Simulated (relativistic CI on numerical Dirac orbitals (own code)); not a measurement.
Forbidden transitions in Fm³³⁺

Calculated at this level of theory: Dirac-Coulomb-Breit CI, KLI orbitals optimised for each configuration, model QED (radiative potential, 1s self-energy scaled to tabulated hydrogen-like ionisation energies), unscaled Slater integrals (own radial code, finite nucleus).

CI space (outside the closed core [Kr] 4d10): 4f¹⁴5s²5p⁵, 4f¹⁴5s5p⁶, 4f¹⁴5s²5p⁴5d, 4f¹⁴5s5p⁵5d, 4f¹⁴5s²5p⁴5f, 4f¹⁴5s²5p⁴5g, 4f¹⁴5s5p⁵5f, 4f¹³5s²5p⁶, 4f¹⁴5p⁶5d, 4f¹⁴5s²5p⁴6s, 4f¹⁴5s5p⁴5d², 4f¹⁴5s²5p³5d5f, 4f¹⁴5s5p⁵5g. Double excitations out of closed p, d and f shells are left out; levels of such configurations are missing from the list, as are those of other unlisted configurations, and high levels can miss mixing partners.

| λ vac (Å) | Lower | Upper | Type | A (s⁻¹) | gf | Branching (%) |
| --- | --- | --- | --- | --- | --- | --- |
| 30.499 | 4f¹⁴5s²5p⁵ ²P°3/2 [1] | 4f¹³5s²5p⁶ ²F°7/2 [62] | E2 | 8.49e+07 | 9.48e-05 | 5.2 |
| 39.501 | 4f¹⁴5s²5p⁴5d ⁴F9/2 [9] | 4f¹⁴5s²5p³5d5f ⁴H13/2 [121] | E2 | 2.81e+08 | 9.21e-04 | n/a |
| 98.380 | 4f¹⁴5s²5p⁴5d ²F7/2 [8] | 4f¹⁴5s²5p⁴5d ²F7/2 [27] | M1 | 1.55e+06 | 1.80e-05 | 13.2 |
| 99.074 | 4f¹⁴5s²5p⁴5d ⁴F9/2 [9] | 4f¹⁴5s²5p⁴5d ²F7/2 [27] | M1 | 4.98e+06 | 5.86e-05 | 42.3 |
| 102.14 | 4f¹⁴5s²5p⁴5d ²F7/2 [8] | 4f¹⁴5s²5p⁴5d ²G9/2 [25] | E2 | 1.06e+06 | 1.66e-05 | 10.0 |
| 102.14 | 4f¹⁴5s²5p⁴5d ²F7/2 [8] | 4f¹⁴5s²5p⁴5d ²G9/2 [25] | M1 | 1.36e+06 | 2.13e-05 | 12.8 |
| 102.52 | 4f¹⁴5s²5p⁴5d ²F7/2 [8] | 4f¹⁴5s²5p⁴5d ²F5/2 [24] | M1 | 9.24e+06 | 8.73e-05 | 27.2 |
| 102.89 | 4f¹⁴5s²5p⁴5d ⁴F9/2 [9] | 4f¹⁴5s²5p⁴5d ²G9/2 [25] | E2 | 1.56e+06 | 2.47e-05 | 14.7 |
| 102.89 | 4f¹⁴5s²5p⁴5d ⁴F9/2 [9] | 4f¹⁴5s²5p⁴5d ²G9/2 [25] | M1 | 5.93e+06 | 9.40e-05 | 55.9 |
| 102.95 | 4f¹⁴5s²5p⁴5d ⁴D5/2 [4] | 4f¹⁴5s²5p⁴5d ²G7/2 [18] | M1 | 9.92e+05 | 1.26e-05 | 9.4 |
| 104.29 | 4f¹⁴5s²5p⁵ ²P°3/2 [1] | 4f¹⁴5s²5p⁵ ²P°1/2 [2] | E2 | 4.03e+06 | 1.31e-05 | 21.9 |
| 104.29 | 4f¹⁴5s²5p⁵ ²P°3/2 [1] | 4f¹⁴5s²5p⁵ ²P°1/2 [2] | M1 | 1.44e+07 | 4.68e-05 | 78.1 |
| 104.35 | 4f¹⁴5s²5p⁴5d ²F7/2 [6] | 4f¹⁴5s²5p⁴5d ²G7/2 [18] | E2 | 1.66e+06 | 2.17e-05 | 15.8 |
| 104.35 | 4f¹⁴5s²5p⁴5d ²F7/2 [6] | 4f¹⁴5s²5p⁴5d ²G7/2 [18] | M1 | 6.07e+06 | 7.93e-05 | 57.8 |
| 106.06 | 4f¹⁴5s²5p⁴5d ²F7/2 [8] | 4f¹⁴5s²5p⁴5d ⁴D7/2 [22] | M1 | 4.27e+06 | 5.76e-05 | 25.4 |
| 106.87 | 4f¹⁴5s²5p⁴5d ⁴F9/2 [9] | 4f¹⁴5s²5p⁴5d ⁴D7/2 [22] | E2 | 1.37e+06 | 1.87e-05 | 8.1 |
| 106.87 | 4f¹⁴5s²5p⁴5d ⁴F9/2 [9] | 4f¹⁴5s²5p⁴5d ⁴D7/2 [22] | M1 | 5.83e+06 | 7.99e-05 | 34.8 |
| 107.29 | 4f¹⁴5s²5p⁴5d ²D5/2 [11] | 4f¹⁴5s²5p⁴5d ²F7/2 [27] | M1 | 1.50e+06 | 2.07e-05 | 12.7 |
| 112.22 | 4f¹⁴5s²5p⁴5d ²D5/2 [11] | 4f¹⁴5s²5p⁴5d ²F5/2 [24] | M1 | 4.95e+06 | 5.61e-05 | 14.6 |
| 125.28 | 4f¹⁴5s²5p⁴5d ²D5/2 [13] | 4f¹⁴5s²5p⁴5d ⁴D7/2 [22] | M1 | 3.49e+06 | 6.57e-05 | 20.8 |

Terms are leading LS components. Brackets give the number of a level in order of energy, since labels repeat. The list gives strong lines, with weight on those to low levels, among the lowest 200 of 748 levels, so that lines to higher ones, which can be the strongest, are missing. Levels whose partners in the same complex of configurations lie outside the list can be far off, and so can their lines. Rates are taken at the computed energies, electric ones in the length gauge.

At this charge energies of transitions that change n are usually good to better than 1 %, and those within a shell (Δn = 0) to a few per cent.

LS names give the leading component of a level, which can be under half, so a name can repeat, a term be missing and a line seem to break the LS rules.

The run behind this took 2.2 s of wall time on one thread of Intel Xeon Platinum 8488C (Sapphire Rapids). The host was shared, so the time is rough.
